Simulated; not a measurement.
Species: the californium ion Cf3+. Configuration: [Rn] 5f9 (the NIST ground configuration).

All-electron calculation, Dirac Kohn-Sham, PBEsol, spin-unpolarised, spherical densities, point nucleus; open shells are shared between the two j in proportion to 2j + 1; speed of light set to 411.108 atomic units (3 times the physical value, a model run). Program: a radial shooting solver on a logarithmic mesh with Libxc functionals.

Energy parts (hartree):
part                       energy
total                 -30092.5177
kinetic                30657.1747
electron-nucleus      -71832.9230
Hartree                11564.1715
exchange-correlation    -480.9410

Orbitals (lengths in bohr, moments of r in powers of bohr; <r^-3> diverges for s and p1/2; r(max) is where P^2 peaks):
1s1/2: occ. 2; eigenvalue (hartree) -4272.977; <r^2> 0.0003074; r(max) 0.009952; small-component weight 1.42e-02
2s1/2: occ. 2; eigenvalue (hartree) -757.4561; <r^2> 0.004673; r(max) 0.05421; small-component weight 3.24e-03
2p1/2: occ. 2; eigenvalue (hartree) -734.3123; <r^2> 0.003404; r(max) 0.04161; small-component weight 3.25e-03
2p3/2: occ. 4; eigenvalue (hartree) -719.1793; <r^2> 0.003530; <r^-3> 35230; r(max) 0.04253; small-component weight 3.20e-03
3s1/2: occ. 2; eigenvalue (hartree) -195.6132; <r^2> 0.02809; r(max) 0.1466; small-component weight 1.14e-03
3p1/2: occ. 2; eigenvalue (hartree) -184.2039; <r^2> 0.02550; r(max) 0.1370; small-component weight 1.13e-03
3p3/2: occ. 4; eigenvalue (hartree) -180.7288; <r^2> 0.02612; <r^-3> 8179; r(max) 0.1387; small-component weight 1.12e-03
3d3/2: occ. 4; eigenvalue (hartree) -159.7262; <r^2> 0.01962; <r^-3> 1496; r(max) 0.1076; small-component weight 1.11e-03
3d5/2: occ. 6; eigenvalue (hartree) -158.7777; <r^2> 0.01979; <r^-3> 1450; r(max) 0.1082; small-component weight 1.10e-03
4s1/2: occ. 2; eigenvalue (hartree) -51.69696; <r^2> 0.1239; r(max) 0.3177; small-component weight 4.18e-04
4p1/2: occ. 2; eigenvalue (hartree) -46.32087; <r^2> 0.1234; r(max) 0.3137; small-component weight 4.08e-04
4p3/2: occ. 4; eigenvalue (hartree) -45.39539; <r^2> 0.1261; <r^-3> 2185; r(max) 0.3171; small-component weight 4.01e-04
4d3/2: occ. 4; eigenvalue (hartree) -35.48608; <r^2> 0.1231; <r^-3> 371.5; r(max) 0.3037; small-component weight 3.80e-04
4d5/2: occ. 6; eigenvalue (hartree) -35.25344; <r^2> 0.1239; <r^-3> 358.9; r(max) 0.3048; small-component weight 3.78e-04
4f5/2: occ. 6; eigenvalue (hartree) -21.50598; <r^2> 0.1123; <r^-3> 95.42; r(max) 0.2551; small-component weight 3.42e-04
4f7/2: occ. 8; eigenvalue (hartree) -21.43559; <r^2> 0.1127; <r^-3> 94.64; r(max) 0.2556; small-component weight 3.41e-04
5s1/2: occ. 2; eigenvalue (hartree) -12.09493; <r^2> 0.5058; r(max) 0.6423; small-component weight 1.41e-04
5p1/2: occ. 2; eigenvalue (hartree) -9.92274; <r^2> 0.5452; r(max) 0.6583; small-component weight 1.31e-04
5p3/2: occ. 4; eigenvalue (hartree) -9.68868; <r^2> 0.5572; <r^-3> 552.6; r(max) 0.6652; small-component weight 1.28e-04
5d3/2: occ. 4; eigenvalue (hartree) -5.90668; <r^2> 0.6747; <r^-3> 79.88; r(max) 0.7049; small-component weight 1.06e-04
5d5/2: occ. 6; eigenvalue (hartree) -5.85700; <r^2> 0.6799; <r^-3> 77.01; r(max) 0.7074; small-component weight 1.05e-04
6s1/2: occ. 2; eigenvalue (hartree) -2.42010; <r^2> 2.504; r(max) 1.369; small-component weight 3.18e-05
6p1/2: occ. 2; eigenvalue (hartree) -1.80286; <r^2> 3.107; r(max) 1.492; small-component weight 2.54e-05
6p3/2: occ. 4; eigenvalue (hartree) -1.76598; <r^2> 3.189; <r^-3> 86.81; r(max) 1.511; small-component weight 2.48e-05
5f5/2: occ. 3.85714; eigenvalue (hartree) -1.46489; <r^2> 1.314; <r^-3> 11.63; r(max) 0.8309; small-component weight 5.99e-05
5f7/2: occ. 5.14286; eigenvalue (hartree) -1.45660; <r^2> 1.322; <r^-3> 11.50; r(max) 0.8327; small-component weight 5.96e-05
6d3/2: occ. 0; eigenvalue (hartree) -0.89714; <r^2> 5.887; <r^-3> 7.425; r(max) 1.938; small-component weight 1.31e-05
6d5/2: occ. 0; eigenvalue (hartree) -0.89256; <r^2> 5.938; <r^-3> 7.142; r(max) 1.947; small-component weight 1.29e-05
7s1/2: occ. 0; eigenvalue (hartree) -0.75223; <r^2> 12.69; r(max) 3.157; small-component weight 6.95e-06

The highest occupied level is 5f7/2 at -39.636 eV. The density falls to 0.001 e/bohr^3 at r = 3.42 bohr.

The calculation behind this needed 0.3 s of wall time on one thread (processor not recorded).
